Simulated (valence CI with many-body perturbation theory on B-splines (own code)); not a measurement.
# Db LV: M1 decay

Level of theory: valence CI with perturbative core correlation (CI+MBPT): five valence electrons over a frozen Dirac-Fock core [Kr] 4d10, a basis of 7 s, 7 p, 7 d, 7 f, 4 g, 2 h functions for each j, with the one-electron correlation potential Σ1 (screened to all orders), the two-electron term Σ2, the three-electron term Σ3, Breit, model QED; selected single and double excitations, second order for the rest, scaled by the run's own slope (own B-spline code, finite nucleus).

The last digits are not significant, and no measured levels were compared; by estimate large intervals hold to a few tenths of a per cent, small ones and those within an open d or f shell to about a per cent. Among the levels kept, up to 920 cm⁻¹ of a level comes from second order outside the variational space, and about a tenth of that is noise between levels of different J, which matters for small intervals. Only levels of the ground parity were solved; by the run's estimate the other parity begins above the list, which can be wrong where configurations are misplaced. The start configuration was taken from a lighter ion of the sequence.

Lines 1 to 50 of 120 in falling wavelength, among levels below 1290500 cm⁻¹, chosen from the decays that carry over 1 % of a level's rate. Wavelengths and rates use the calculated energies. Weak lines are less certain than strong ones. Lines between different terms over intervals too small for the method are left out, as are lines whose strength nearly cancels. Branching is blank where the lifetime is uncertain.

Levels are named by their leading jj configuration (3d3/2^4 stands for four electrons in 3d with j = 3/2), which in mixed levels can hold well under half, so a name can repeat and another be missing. Letters in brackets count levels of one name in rising energy.

```csv
λ vac (nm),Upper,Lower,Type,A (s⁻¹),Branch %
22970,(4f5/2^3 4f7/2^2) J=21/2,(4f5/2^3 4f7/2^2) J=19/2,M1,6.67e-04,99.9
1654,(4f5/2^4 4f7/2) J=13/2,(4f5/2^4 4f7/2) J=11/2 [a],M1,2.73e+00,1.4
1063,(4f5/2^3 4f7/2^2) J=17/2 [b],(4f5/2^3 4f7/2^2) J=15/2 [b],M1,7.02e+00,2.8
773.3,(4f5/2^4 4f7/2) J=11/2 [a],(4f5/2^4 4f7/2) J=9/2 [a],M1,3.33e+01,100.0
540.6,(4f5/2^4 4f7/2) J=1/2,(4f5/2^4 4f7/2) J=3/2 [a],M1,2.79e+02,90.2
466.1,(4f5/2^4 4f7/2) J=3/2 [b],(4f5/2^4 4f7/2) J=5/2 [b],M1,9.31e+01,1.3
409.8,(4f5/2^4 4f7/2) J=9/2 [b],(4f5/2^4 4f7/2) J=7/2 [b],M1,2.35e+02,5.2
355.4,(4f5/2^4 4f7/2) J=13/2,(4f5/2^4 4f7/2) J=15/2,M1,1.91e+02,98.6
332.8,(4f5/2^4 4f7/2) J=11/2 [b],(4f5/2^4 4f7/2) J=9/2 [b],M1,2.64e+02,10.3
310.1,(4f5/2^3 4f7/2^2) J=19/2,(4f5/2^3 4f7/2^2) J=17/2 [a],M1,4.38e+02,98.3
254.5,(4f5/2^3 4f7/2^2) J=17/2 [b],(4f5/2^3 4f7/2^2) J=17/2 [a],M1,1.56e+01,6.3
236.7,(4f5/2^4 4f7/2) J=5/2 [b],(4f5/2^4 4f7/2) J=7/2 [b],M1,6.76e+02,1.7
213.0,(4f5/2^4 4f7/2) J=9/2 [b],(4f5/2^4 4f7/2) J=11/2 [a],M1,3.85e+02,8.6
181.5,(4f5/2^4 4f7/2) J=9/2 [a],(4f5/2^4 4f7/2) J=7/2 [a],M1,3.50e+03,99.5
177.8,(4f5/2^3 4f7/2^2) J=17/2 [b],(4f5/2^3 4f7/2^2) J=15/2 [a],M1,1.31e+01,5.3
169.7,(4f5/2^3 4f7/2^2) J=13/2 [c],(4f5/2^3 4f7/2^2) J=11/2 [a],M1,1.78e+03,1.8
167.0,(4f5/2^4 4f7/2) J=9/2 [b],(4f5/2^4 4f7/2) J=9/2 [a],M1,5.03e+02,11.2
142.2,(4f5/2^3 4f7/2^2) J=9/2 [c],(4f5/2^3 4f7/2^2) J=9/2 [a],M1,1.89e+03,1.2
141.0,(4f5/2^4 4f7/2) J=11/2 [b],(4f5/2^4 4f7/2) J=13/2,M1,1.32e+03,51.4
134.7,(4f5/2^3 4f7/2^2) J=5/2 [c],(4f5/2^3 4f7/2^2) J=3/2 [a],M1,4.16e+03,3.3
129.9,(4f5/2^4 4f7/2) J=11/2 [b],(4f5/2^4 4f7/2) J=11/2 [a],M1,5.89e+02,22.9
129.0,(4f5/2^4 4f7/2) J=7/2 [b],(4f5/2^4 4f7/2) J=5/2 [a],M1,7.51e+03,38.8
111.2,(4f5/2^4 4f7/2) J=11/2 [b],(4f5/2^4 4f7/2) J=9/2 [a],M1,3.95e+02,15.4
110.4,(4f5/2^4 4f7/2) J=7/2 [b],(4f5/2^4 4f7/2) J=7/2 [a],M1,4.25e+03,21.9
107.9,(4f5/2^3 4f7/2^2) J=9/2 [d],(4f5/2^3 4f7/2^2) J=9/2 [a],M1,2.92e+03,1.2
89.51,(4f5/2^4 4f7/2) J=5/2 [b],(4f5/2^4 4f7/2) J=3/2 [a],M1,4.87e+03,12.5
87.20,(4f5/2^4 4f7/2) J=3/2 [b],(4f5/2^4 4f7/2) J=1/2,M1,4.99e+02,7.2
86.99,(4f5/2^4 4f7/2) J=9/2 [b],(4f5/2^4 4f7/2) J=7/2 [a],M1,3.37e+03,75.0
84.43,(4f5/2^4 4f7/2) J=7/2 [c],(4f5/2^4 4f7/2) J=5/2 [b],M1,3.55e+03,10.2
83.48,(4f5/2^4 4f7/2) J=5/2 [b],(4f5/2^4 4f7/2) J=5/2 [a],M1,3.92e+03,10.1
81.72,(4f5/2^3 4f7/2^2) J=13/2 [a],(4f5/2^4 4f7/2) J=11/2 [b],M1,3.54e+03,1.4
75.30,(4f5/2^4 4f7/2) J=5/2 [b],(4f5/2^4 4f7/2) J=7/2 [a],M1,3.12e+03,8.0
75.09,(4f5/2^4 4f7/2) J=3/2 [b],(4f5/2^4 4f7/2) J=3/2 [a],M1,8.10e+02,11.7
73.38,(4f5/2^4 4f7/2) J=7/2 [c],(4f5/2^4 4f7/2) J=9/2 [b],M1,1.80e+03,5.1
70.80,(4f5/2^4 4f7/2) J=3/2 [b],(4f5/2^4 4f7/2) J=5/2 [a],M1,6.99e+02,10.1
69.61,(4f5/2^3 4f7/2^2) J=7/2 [a],(4f5/2^4 4f7/2) J=9/2 [b],M1,6.34e+03,1.3
68.89,(4f5/2^3 4f7/2^2) J=11/2 [a],(4f5/2^4 4f7/2) J=9/2 [b],M1,8.85e+03,
66.64,(4f5/2^3 4f7/2^2) J=9/2 [b],(4f5/2^4 4f7/2) J=11/2 [b],M1,1.04e+04,4.4
66.19,(4f5/2^3 4f7/2^2) J=3/2 [b],(4f5/2^4 4f7/2) J=3/2 [b],M1,2.26e+04,11.6
65.72,(4f5/2^3 4f7/2^2) J=5/2 [b],(4f5/2^4 4f7/2) J=5/2 [b],M1,1.56e+04,4.0
62.23,(4f5/2^4 4f7/2) J=7/2 [c],(4f5/2^4 4f7/2) J=7/2 [b],M1,1.99e+03,5.7
59.50,(4f5/2^3 4f7/2^2) J=7/2 [a],(4f5/2^4 4f7/2) J=7/2 [b],M1,3.97e+04,8.4
57.96,(4f5/2^3 4f7/2^2) J=3/2 [b],(4f5/2^4 4f7/2) J=5/2 [b],M1,3.35e+04,17.2
56.77,(4f5/2^3 4f7/2^2) J=7/2 [b],(4f5/2^4 4f7/2) J=9/2 [b],M1,4.10e+03,1.8
55.52,(4f5/2^3 4f7/2^2) J=9/2 [b],(4f5/2^4 4f7/2) J=9/2 [b],M1,8.41e+04,35.6
55.33,(4f5/2^3 4f7/2^2) J=9/2 [a],(4f5/2^4 4f7/2) J=9/2 [a],M1,4.67e+04,8.0
55.30,(4f5/2^3 4f7/2^2) J=15/2 [a],(4f5/2^4 4f7/2) J=13/2,M1,3.16e+04,11.3
54.51,(4f5/2^3 4f7/2^2) J=9/2 [d],(4f5/2^4 4f7/2) J=11/2 [b],M1,1.64e+04,6.5
54.49,(4f5/2^3 4f7/2^2) J=11/2 [c],(4f5/2^4 4f7/2) J=11/2 [b],M1,1.48e+05,
52.32,(4f5/2^3 4f7/2^2) J=9/2 [c],(4f5/2^4 4f7/2) J=9/2 [b],M1,4.02e+03,2.5
```

Timing: the run behind this took 5.9 min on one thread of Intel Xeon at 2.3 GHz. The host was shared with other jobs.
